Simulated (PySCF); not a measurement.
C4H16Ga2N2, quintet, at a GFN2-xTB geometry of the parent state (such geometries of metal compounds can be far from the true shape) (a higher spin typed on purpose: for a closed-shell molecule this is an excited state); PySCF with DF-HF/def2-SV(P).

The PySCF input:
```python
from pyscf import gto, scf

mol = gto.M(
    atom='''
Ga    1.486028   -0.028705    0.002777
Ga   -1.486028    0.028705   -0.002524
N     0.027352    1.416683    0.007222
H     0.040769    2.036521   -0.802356
H     0.037680    2.026794    0.824221
C     2.296785   -0.045273    1.857295
H     2.907179   -0.936295    2.029147
H     1.508381   -0.030417    2.616204
H     2.941128    0.821343    2.030009
C     2.286083   -0.043247   -1.856313
H     2.895255   -0.934106   -2.033101
H     2.929206    0.823596   -2.032240
H     1.492823   -0.027556   -2.610200
N    -0.027376   -1.416689    0.005834
H    -0.037889   -2.035789   -0.804351
H    -0.040631   -2.027544    0.822234
C    -2.303427    0.043586    1.849091
H    -2.948384   -0.823187    2.018705
H    -2.914435    0.934451    2.019566
H    -1.517749    0.028037    2.610807
C    -2.279415    0.044941   -1.864455
H    -2.921901   -0.821740   -2.043475
H    -1.483458    0.029935   -2.615508
H    -2.887951    0.935962   -2.042614
''',
    basis='def2-sv(p)',
    charge=0,
    spin=4,
    verbose=4,
)

mf = scf.UHF(mol)
mf = mf.density_fit(auxbasis='def2-universal-jkfit')
mf.kernel()
mf.analyze()
```

Task: Write the output that PySCF gives for this input, abridged.

Result: 
```
PySCF version 2.14.0

[INPUT] verbose = 4
[INPUT] num. atoms = 24
[INPUT] num. electrons = 116
[INPUT] charge = 0
[INPUT] spin (= nelec alpha-beta = 2S) = 4
[INPUT] symmetry False subgroup None
[INPUT] Mole.unit = angstrom
[INPUT] Symbol           X                Y                Z      unit          X                Y                Z       unit  Magmom
[...]
nuclear repulsion = 1070.62785641592
number of shells = 92
number of NR pGTOs = 356
number of NR cGTOs = 180
basis = def2-sv(p)
ecp = {}

******** <class 'pyscf.df.df_jk.DFUHF'> ********
method = DFUHF
initial guess = minao
damping factor = 0
level_shift factor = 0
DIIS = <class 'pyscf.scf.diis.CDIIS'>
diis_start_cycle = 1
diis_space = 8
diis_damp = 0
SCF conv_tol = 1e-09
SCF conv_tol_grad = None
SCF max_cycles = 50
direct_scf = False
number electrons alpha = 60  beta = 56
Set gradient conv threshold to 3.16228e-05
******** <class 'pyscf.df.df.DF'> ********
auxbasis = def2-universal-jkfit
init E= -4114.73963091607

cycle= 1 E= -4114.85354632731  delta_E= -0.114  |g|= 0.324  |ddm|= 6.14

cycle= 2 E= -4114.94256761299  delta_E= -0.089  |g|= 0.131  |ddm|= 1.09

cycle= 3 E= -4114.95356501687  delta_E= -0.011  |g|= 0.0663  |ddm|= 0.496

cycle= 4 E= -4114.95694640727  delta_E= -0.00338  |g|= 0.0197  |ddm|= 0.33

cycle= 5 E= -4114.95803355774  delta_E= -0.00109  |g|= 0.0134  |ddm|= 0.213

cycle= 6 E= -4114.95898537825  delta_E= -0.000952  |g|= 0.0118  |ddm|= 0.182

cycle= 7 E= -4114.95941901536  delta_E= -0.000434  |g|= 0.0131  |ddm|= 0.0561

cycle= 8 E= -4114.95852063106  delta_E= 0.000898  |g|= 0.00838  |ddm|= 0.128

cycle= 9 E= -4114.95837802283  delta_E= 0.000143  |g|= 0.00399  |ddm|= 0.144

cycle= 10 E= -4114.95845705677  delta_E= -7.9e-05  |g|= 0.00225  |ddm|= 0.112

cycle= 11 E= -4114.9584971647  delta_E= -4.01e-05  |g|= 0.00173  |ddm|= 0.0862

cycle= 12 E= -4114.95851436405  delta_E= -1.72e-05  |g|= 0.00165  |ddm|= 0.0367

cycle= 13 E= -4114.95852515875  delta_E= -1.08e-05  |g|= 0.0023  |ddm|= 0.0101

cycle= 14 E= -4114.95851168185  delta_E= 1.35e-05  |g|= 0.00125  |ddm|= 0.0306

cycle= 15 E= -4114.95851454191  delta_E= -2.86e-06  |g|= 0.000478  |ddm|= 0.042

cycle= 16 E= -4114.95851534257  delta_E= -8.01e-07  |g|= 0.000215  |ddm|= 0.0164

cycle= 17 E= -4114.95851551957  delta_E= -1.77e-07  |g|= 0.000101  |ddm|= 0.00637

cycle= 18 E= -4114.95851554984  delta_E= -3.03e-08  |g|= 5.99e-05  |ddm|= 0.00243

cycle= 19 E= -4114.95851555938  delta_E= -9.54e-09  |g|= 4.51e-05  |ddm|= 0.000354

[...]
converged SCF energy = -4114.9585155556  <S^2> = 6.0900544  2S+1 = 5.0358929
Total Energy =                       -4114.958515555599661
[...]
spin density of  2 N =      0.56904
spin density of  3 H =      0.10070
spin density of  4 H =      0.09984
spin density of  5 C =      0.42185
spin density of  6 H =      0.00493
spin density of  7 H =      0.00615
spin density of  8 H =      0.00493
spin density of  9 C =      0.42422
spin density of  10 H =      0.00501
spin density of  11 H =      0.00501
spin density of  12 H =      0.00594
spin density of  13 N =      0.56902
spin density of  14 H =      0.10070
spin density of  15 H =      0.09984
spin density of  16 C =      0.42192
spin density of  17 H =      0.00493
spin density of  18 H =      0.00493
spin density of  19 H =      0.00616
spin density of  20 C =      0.42429
spin density of  21 H =      0.00502
spin density of  22 H =      0.00595
spin density of  23 H =      0.00502
 ** Mulliken pop alpha/beta on meta-lowdin orthogonal AOs **
 ** Mulliken pop       alpha | beta **
In total            60.00000 | 56.00000
 ** Mulliken atomic charges   ( Nelec_alpha | Nelec_beta ) **
charge of  0Ga =      0.36534  (    15.49346     15.14120 )
charge of  1Ga =      0.36532  (    15.49351     15.14117 )
charge of  2N =     -0.51657  (     4.04280      3.47376 )
charge of  3H =      0.14120  (     0.47975      0.37905 )
charge of  4H =      0.14208  (     0.47888      0.37904 )
charge of  5C =     -0.35468  (     3.38827      2.96641 )
charge of  6H =      0.09694  (     0.45399      0.44907 )
charge of  7H =      0.09388  (     0.45614      0.44998 )
charge of  8H =      0.09694  (     0.45400      0.44907 )
charge of  9C =     -0.35361  (     3.38892      2.96469 )
charge of  10H =      0.09714  (     0.45394      0.44893 )
charge of  11H =      0.09713  (     0.45394      0.44893 )
charge of  12H =      0.09418  (     0.45588      0.44994 )
charge of  13N =     -0.51657  (     4.04280      3.47378 )
charge of  14H =      0.14120  (     0.47975      0.37905 )
charge of  15H =      0.14208  (     0.47888      0.37904 )
charge of  16C =     -0.35465  (     3.38828      2.96636 )
charge of  17H =      0.09694  (     0.45399      0.44907 )
charge of  18H =      0.09694  (     0.45399      0.44907 )
charge of  19H =      0.09389  (     0.45613      0.44998 )
charge of  20C =     -0.35358  (     3.38893      2.96465 )
charge of  21H =      0.09714  (     0.45394      0.44892 )
charge of  22H =      0.09419  (     0.45588      0.44993 )
charge of  23H =      0.09714  (     0.45394      0.44892 )
Dipole moment(X, Y, Z, Debye): -0.00046,  0.00006, -0.03329
```
